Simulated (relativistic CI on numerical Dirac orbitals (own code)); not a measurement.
Radial Dirac CI calculation of Ag3+.

Command:

```sh
python run_levels.py task.json out
```

Input:

```
atom Ag  Z=47  charge=3  electrons=44
nucleus A=107  rms_radius_fm=4.0909
hamiltonian dirac-coulomb  breit=on  qed=on  c_scale=1
orbitals kli  potential=per-configuration
slater_scale 1
correlation none
mixing on
grid step=0.0125 r_max=50.3
scf mixing=0.4 start=green max_iterations=150 tolerance=2e-08 node_fill=0.05
configurations
  [Kr] 4d8
  [Kr] 4d7 5s
end
```

Output:

```
SCF 1: [Kr] 4d8
 iter      energy (Ha)   residual   last orbital (Ha)
    1     -5291.365183   2.45e+00     -3.90889
    2     -5310.139441   8.09e-01     -2.36170
    3     -5312.333039   1.24e-01     -1.83544
    4     -5312.389265   9.06e-02     -1.95501
    5     -5312.409216   2.31e-02     -1.90272
    6     -5312.409673   1.14e-03     -1.87139
    7     -5312.409776   1.35e-04     -1.87257
    8     -5312.409800   2.16e-05     -1.87274
    9     -5312.409799   6.20e-06     -1.87272
   10     -5312.409799   5.85e-07     -1.87271
   11     -5312.409799   1.83e-09     -1.87271
SCF 2: [Kr] 4d7 5s
 iter      energy (Ha)   residual   last orbital (Ha)
    1     -5292.524676   2.39e+00     -2.03718
    2     -5309.686091   8.12e-01     -1.56099
    3     -5311.840406   1.24e-01     -1.36746
    4     -5311.896348   8.43e-02     -1.37687
    5     -5311.910937   2.45e-02     -1.35770
    6     -5311.910966   5.64e-04     -1.34417
    7     -5311.911117   7.83e-04     -1.34433
    8     -5311.911067   9.57e-05     -1.34406
    9     -5311.911060   1.53e-06     -1.34401
   10     -5311.911060   1.26e-06     -1.34401
   11     -5311.911060   1.25e-08     -1.34401
orbital energies (Ha): 3p3/2 -21.9120  3d3/2 -15.0933  3d5/2 -14.8646  4s -5.1749  4p1/2 -3.9559  4p3/2 -3.7682  4d3/2 -1.8968  4d5/2 -1.8727
configuration averages (Ha): Dirac-Coulomb, Breit, QED
  4d8                          -5312.409799    3.569801    2.383525
  4d7 5s                       -5311.911060    3.570659    2.384366
levels: no., configuration, term, J, E (cm-1), weight
   1 4d8                    3F   4                0.0  0.99
   2 4d8                    3F   3             3980.9  1.00
   3 4d8                    3F   2             5949.0  0.91
   4 4d8                    3P   2            14659.2  0.48
   5 4d8                    3P   1            19342.3  1.00
   6 4d8                    3P   0            19671.4  0.98
   7 4d8                    3P   2            20049.3  0.51
   8 4d8                    1G   4            23925.3  0.99
   9 4d8                    1S   0            56009.8  0.98
  10 4d7 5s                 5F   5            93404.3  0.98
  11 4d7 5s                 5F   4            96090.8  0.98
  12 4d7 5s                 5F   3            98121.8  0.98
  13 4d7 5s                 5F   2            99495.8  0.98
  14 4d7 5s                 5F   1           100351.1  0.97
lowest total energy -5306.516037 Ha
end: converged
```

Against the reference input this run has: nuclear radius 4.0909 fm. The reference run ends at -5306.496720 Ha with Breit and QED terms. With a changed speed of light or nuclear radius the levels are not those of the real ion, and the QED model is not rescaled.

With so few configurations and no correlation, terms lie too far apart (by 10 to 50 % or more near neutrality), their order can be wrong, and levels of other configurations are missing.

Run time about 0.12 s of CPU on one thread of Neoverse-V2 (shared host).
